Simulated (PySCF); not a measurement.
Ga2(mu-H)2(H)4 (Ga₂H₆), SMILES [GaH3].[GaH3] (of the two monomers; the molecule is their bridged dimer), neutral, multiplicity 1. Atoms are numbered in the order given.

```xyz
8

Ga     0.0000     0.0000     1.2881
Ga     0.0000     0.0000    -1.2881
H      1.1761     0.0000     0.0000
H      0.0000     1.4049     1.9381
H      0.0000    -1.4049     1.9381
H     -1.1761     0.0000     0.0000
H      0.0000     1.4049    -1.9381
H      0.0000    -1.4049    -1.9381
```
Charge 0, spin multiplicity 1.

Coordinates come from a r2SCAN-D4/def2-TZVP optimisation. The isomer is the one that the SMILES or the coordinates give; other isomers of the formula were not compared.

Computed with HF/pcSseg-1 (PySCF).

GIAO shieldings, no solvent; atoms alike by connectivity are averaged. δ = σ(ref) − σ: ¹H against TMS (σ = 31.99 ppm), references at their B3LYP-D3(BJ)/def2-TZVP geometries, non-relativistic.

Question: Estimate the chemical shifts. (Estimate from the structure and the level; the computed values follow.)

Answer: 
```tsv
nucleus	atoms	count	δ (ppm)
¹H	H4, H5, H7, H8	4	4.26
¹H	H3, H6	2	1.87
```
